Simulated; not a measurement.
Valence configurations of U (all share [Rn]). Calculated with a radial shooting solver on a logarithmic mesh with Libxc functionals: scalar-relativistic Kohn-Sham, PBEsol, spin-polarised, spherical densities, point nucleus; open shells are filled with parallel spins first (spin-orbit coupling, left out, can overturn this in heavy ions). Energies are relative to 5f3 6d1 7s2; eigenvalues in eV for spin up.

| valence | E (eV) | moment (Bohr magnetons) | e(5f) | e(6d) | e(7p) | e(7s) |
|---|---|---|---|---|---|---|
| 5f3 6d1 7s2 | 0.000 | 4 | -3.986 | -2.707 | - | -4.512 |
| 5f3 6d1 7s1.5 7p0.5 | 1.208 | 5 | -4.657 | -3.335 | -1.711 | -5.098 |
| 5f2 6d2 7s2 | 2.319 | 4 | -6.888 | -3.597 | - | -4.966 |
| 5f2 6d3 7s1 | 2.396 | 6 | -5.676 | -3.076 | - | -4.728 |
| 5f1 6d1 7s1.5 7p2.5 | 16.247 | 5 | -15.868 | -8.493 | -3.524 | -8.326 |
| 5f3 6d2 7s1 | 0.734 | 6 | -3.016 | -2.350 | - | -4.376 |
| 5f2 6d1 7s2 7p1 | 4.941 | 4 | -9.454 | -5.306 | -2.307 | -6.262 |
| 5f1 6d4 7s1 | 6.114 | 6 | -8.566 | -3.818 | - | -5.019 |
| 5f4 7s2 | -0.426 | 4 | -1.393 | - | - | -3.980 |
| 5f2.5 6d1.5 7s2 | 0.907 | 4 | -5.410 | -3.152 | - | -4.750 |

NIST lists [Rn] 5f3 6d1 7s2 as the ground configuration; this level of theory puts 5f4 7s2 lower, by 0.426 eV. The energies are those of spherical high-spin densities, not of single terms.

Timing: 10 timed runs behind this took 0.52 to 0.64 s of wall time each (median 0.58 s), on one thread (processor not recorded).
